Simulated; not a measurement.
Basis sets compared for (LiOMe)2 ring (C₂H₆Li₂O₂). Total charge 0; singlet. Geometry r2SCAN-D4/def2-SVP. The program on 4 threads of Arm Neoverse V1 on a shared host; times are rough, and most runs start from earlier orbitals.

```tsv
atom	x (Å)	y (Å)	z (Å)
Li1	0.382	0.377	-0.993
O2	-0.316	1.284	0.363
C3	-0.633	2.575	0.728
Li4	-0.382	-0.377	0.993
O5	0.316	-1.284	-0.363
C6	0.634	-2.575	-0.728
H7	-1.732	2.763	0.773
H8	-0.230	3.341	0.025
H9	-0.239	2.859	1.732
H10	1.733	-2.762	-0.772
H11	0.240	-2.859	-1.732
H12	0.230	-3.342	-0.025
```

Binding counts from free atoms (Li doublet, O triplet, C triplet, H doublet) in the same basis, without a counterpoise term.

```tsv
level	functions	energy (Eh)	HOMO (eV)	LUMO (eV)	binding per atom (eV)	wall time
HF/STO-3G	36	-240.8388	-7.66	3.52	3.18	0.15 s
HF/6-31G	66	-243.8954	-9.68	1.21	2.56	0.25 s
PBE-D4/def2-SVP	104	-244.9422	-4.35	-0.91	3.88	0.9 s
PBE0-D4/def2-SVP	104	-244.9648	-5.87	-0.37	3.79	1.1 s
```

Estimate the rows for HF/def2-TZVP, PBE-D4/def2-TZVP, PBE0-D4/def2-TZVP (with forces).


| level | functions | energy (Eh) | HOMO (eV) | LUMO (eV) | binding per atom (eV) | wall time |
| --- | --- | --- | --- | --- | --- | --- |
| HF/def2-TZVP | 188 | -244.0633 | -9.92 | 1.04 | 2.68 | 0.8 s |
| PBE-D4/def2-TZVP | 188 | -245.2155 | -4.61 | -0.95 | 3.82 | 1.4 s |
| PBE0-D4/def2-TZVP (with forces) | 188 | -245.2332 | -6.09 | -0.36 | 3.73 | 2.6 s |
